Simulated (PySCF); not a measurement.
Constitutional and geometric isomers with formula H2B2O. Isolated molecules, 0 K electronic values unless said otherwise. One relaxed conformer stands for each flexible species; it need not be the lowest. Strings in code marks are SMILES.

The HOMO from two functionals at the same geometries (B3LYP-D3(BJ)/def2-TZVP), both in PySCF: PBE-D3(BJ)/def2-TZVP and TPSSh-D3(BJ)/def2-TZVP. 

```tsv
species	PBE-D3(BJ)/def2-TZVP (eV)
`O1BB1`	-6.22
`BB=O`	-8.52
```

Q: What does TPSSh-D3(BJ)/def2-TZVP give for each?

A: 
- `O1BB1`: -6.83
- `BB=O`: -9.16
In both rows the HOMO lies higher with PBE than with TPSSh.
